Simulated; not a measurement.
Species: N III. Configuration: [He] 2s2 3p1 (not the ground configuration). All-electron calculation, scalar-relativistic Kohn-Sham, SOGGA, spin-polarised, spherical densities, point nucleus; open shells are filled with parallel spins first. Program: a radial shooting solver on a logarithmic mesh with Libxc functionals.

X-ray form factor f0, the Fourier transform of the density (f0(0) = 5):

sin(theta)/lambda (1/angstrom)  f0 (electrons)
0.05                                     4.740
0.1                                      4.170
0.15                                     3.627
0.2                                      3.237
0.25                                     2.946
0.3                                      2.692
0.4                                      2.234
0.5                                      1.894
0.6                                      1.678
0.8                                      1.444
1                                        1.276
1.25                                     1.064
1.5                                      0.860
2                                        0.536

Timing: the calculation behind this took 0.15 s on one thread (processor not recorded).
